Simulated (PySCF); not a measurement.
## Ionisation energy of Ac by level of theory

Ac [Rn] 6d1 7s2 (2D) → Ac⁺ [Rn] 7s2 (1S), as a difference of total energies. Calculation: PySCF 2.14, in cc-pVDZ-X2C (9s8p6d4f1g, 100 functions); the spin-free X2C one-electron Hamiltonian (Gaussian nucleus). Correlated levels: valence: [Xe] 4f14 5d10 frozen; valence and next inner shell: [Kr] 4d10 4f14 frozen. The calculations carry no spin-orbit coupling.

```tsv
method	ionisation energy (eV)
UHF	4.484
LDA	5.434
PBE	5.444
PBE0	5.364
MP2 (valence)	4.747
SCS-MP2 (valence)	4.680
MP2 (valence and next inner shell)	4.632
SCS-MP2 (valence and next inner shell)	4.586
```

Problem. How much does correlation contribute at MP2 (valence and next inner shell)?

Solution. 4.632 − (4.484) = 0.148 eV, measured against UHF.

A first-order spin-orbit estimate (lowest level to lowest level, LS coupling) adds 0.210 eV.

Errors of the correlated levels include the incompleteness of this basis and the frozen core.

MP2 underrates the near-degeneracy of ns² with np² in the lower species.

For comparison: 5.380 eV (measured; NIST Atomic Spectra Database, ionization energies).
